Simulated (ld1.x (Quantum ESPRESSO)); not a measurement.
**Cutoff test, At, TM semilocal**

```json
{
  "Element": "astatine",
  "Generator": "ld1.x (Quantum ESPRESSO) 7.5",
  "Type": "norm-conserving Troullier–Martins (semilocal form)",
  "Functional": "PBE",
  "Relativity": "scalar-relativistic",
  "Frozen core": "[Xe] 4f14 5d10",
  "Valence charge": "7",
  "Reference configuration": "6s2 6p5",
  "Partial waves": "6s (bound): rc 1.65 bohr; 6p (bound): rc 1.65 bohr",
  "Local potential": "the p channel",
  "Core correction": "none"
}
```

The pseudo-atom Hamiltonian at the reference potential is diagonalised in spherical Bessel functions j_l(qr) that vanish at 20 bohr, with q² up to the cutoff. All-electron valence levels (Ry): 6s -1.4240, 6p -0.4900.

Problem. How do the lowest levels (Ry) of each channel move with the cutoff, and are there ghosts?

Solution.

```tsv
cutoff (Ry)	s #1	s #2	p #1	p #2	Σ f·Δε (mRy)
8	-1.3416	-0.0458	-0.4099	0.0293	565.2
18	-1.4029	-0.0513	-0.4312	0.0284	336.0
40	-1.4224	-0.0526	-0.4859	0.0255	23.7
60	-1.4236	-0.0527	-0.4891	0.0252	5.3
110	-1.4240	-0.0527	-0.4898	0.0252	1.2
180	-1.4240	-0.0527	-0.4899	0.0252	0.2
400	-1.4240	-0.0527	-0.4900	0.0252	0.0
```

Result: no extra level below or beside the all-electron valence levels (s, p tested); the semilocal form is local in each channel, so this says nothing of the separable form that plane-wave codes build from it; 10 mRy is reached at 45 Ry and 1 mRy at 140 Ry.

Run time: the calculation behind this took 2.1 s of wall time on one thread (processor not recorded).
